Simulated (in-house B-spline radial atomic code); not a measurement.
**RPA and G0W0 on wB97X: the astatine ion At⁶⁺**

Configuration [Xe] 4f14 5d10 6s1, highest spin, mean-field start wB97X. Computed with a B-spline radial code for spherical atoms: all electrons, scalar-relativistic (spin-free one-electron X2C), finite nucleus, each spin shell either full or empty, empty states to l = 9 with an (l + 1/2)⁻⁴ tail; G0W0 by contour deformation at full frequency.

Without the two-electron picture change, the correlation of inner shells comes somewhat too large for so heavy an element.

Command:
```bash
python run_gw.py task.json out
```
Settings (radii: box in bohr, nucleus in fm):
```
Z                        85
electrons                79
configuration            [Xe] 4f14 5d10 6s1
hamiltonian              x2c
method                   wb97x
lmax                     9
rms_radius               5.53912
spin_polarised           True
box_radius               9.29
intervals                66
ion_configuration        [Xe] 4f14 5d10
```

Time taken, with all properties: 16 s on 1 thread of AMD EPYC 7R43 64-Core Processor (shared host).

Energies (hartree):

```
                                     term         value
                         mean-field total  -22867.18439
Hartree-Fock functional on these orbitals  -22859.64969
                      direct second order       -7.9423
                    second-order exchange         1.971
                         SOSEX correction        1.8753
```

(1) What is the RPA correlation energy, and what remains with SOSEX?

Quasi-particle levels (eV):

```csv
level,occupied,mean field,Σx - vxc,Σc,QP weight,G0W0
6s up,yes,-85.11,-0.34,?,?,?
5d down,yes,-113.15,-4.53,-0.41,0.968,-118.10
5d up,yes,-113.47,-4.82,-0.25,0.956,-118.54
6s down,no,-75.56,4.24,-2.96,0.975,-74.28
```

G0W0 = mean field + (Σx - vxc) + Σc, with Σc (partial-wave tail included) taken at the quasi-particle energy. Only the outer levels were computed. Levels of low weight are left out.

(2) Where does G0W0 put 6s up?

(3) What does it cost to remove one electron (to [Xe] 4f14 5d10) by differences of total energies, each species on its own start (correlation terms add to the Hartree-Fock functional)?

Results:

(1) RPA gives -7.1052 hartree (-2.45 eV per electron); RPA + SOSEX gives -5.2299, and the second-order doubles -5.9713 hartree (no singles). SOSEX takes back 26 % of the RPA value.

(2) At -87.75 eV, with Σc = -2.30 eV and a quasi-particle weight of 0.979. The tabulated removal energy is 85.1 ± 2 eV (NIST, tabulated theory); the calculation leaves out spin-orbit coupling, Breit and QED terms, and what these don't explain is the method's own error.

(3) wB97X 86.79 eV, Hartree-Fock functional 85.13 eV, + RPA 87.49 eV, + RPA + SOSEX 86.89 eV, + second order 87.92 eV. Tabulated: 85.1 ± 2 eV (NIST, tabulated theory); the calculation leaves out spin-orbit coupling, Breit and QED terms, and what these don't explain is the method's own error.
